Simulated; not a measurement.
Reactions of ClH₆SbSi₂ (`[SiH3][Sb]([SiH3])[Cl]`).

Gas-phase electronic energies from the program, PBE0-D4/def2-TZVP geometries. CCSD(T)/CBS adds triple-zeta CCSD(T) − MP2 to the extrapolated MP2 energy (def2 sets, frozen cores). Functionals use def2-TZVPP. B3LYP here is the variant with VWN-RPA as its local correlation; programs differ in this. def2 core potentials past Kr. For Sb, Te outer-core shells are correlated without core-valence functions, which leaves a few kJ/mol of doubt a bond. One conformer a species, not always the lowest.

```tsv
reaction	CCSD(T)/CBS(def2) (kJ/mol)
`[SiH3][Sb]([SiH3])[Cl]` + `NC(O)(O)F` → `NC(O)(F)O[SiH3]` + `[SiH3][SbH][Cl]`	-38
`[SiH3][Sb]([SiH3])[Cl]` + `B[SiH](O)F` → `[F][Sb]([SiH3])[Cl]` + `B[SiH](O)[SiH3]`	?
`[SiH3][Sb]([SiH3])[Cl]` + `OC(O)=S` → `OC(=S)O[SiH3]` + `[SiH3][SbH][Cl]`	-52
`[SiH3][Sb]([SiH3])[Cl]` + `FC([SiH3])[TeH]` → `[SiH3]C([SiH3])[TeH]` + `[F][Sb]([SiH3])[Cl]`	-128
`[SiH3][Sb]([SiH3])[Cl]` + `BC[SiH2]S` → `BC[SiH2]S[SiH3]` + `[SiH3][SbH][Cl]`	-20
```

Fill in the missing values. (Estimate.)

Computed: `[SiH3][Sb]([SiH3])[Cl]` + `B[SiH](O)F` → `[F][Sb]([SiH3])[Cl]` + `B[SiH](O)[SiH3]`: +149.5 kJ/mol.

Largest T1 diagnostic: 0.016, for `OC(O)=S`.

Wall times of runs on species here (6 to 14 atoms): PBE0-D4/def2-TZVPP single point (13 runs), 0.9 to 6 s each; CCSD(T)/def2-TZVPP single point (13 runs), 15 s to 17 min each. They ran on 2 to 4 threads of various AMD EPYC, Arm Neoverse and Intel Xeon processors. The hosts were shared with other jobs. The program was a development build.
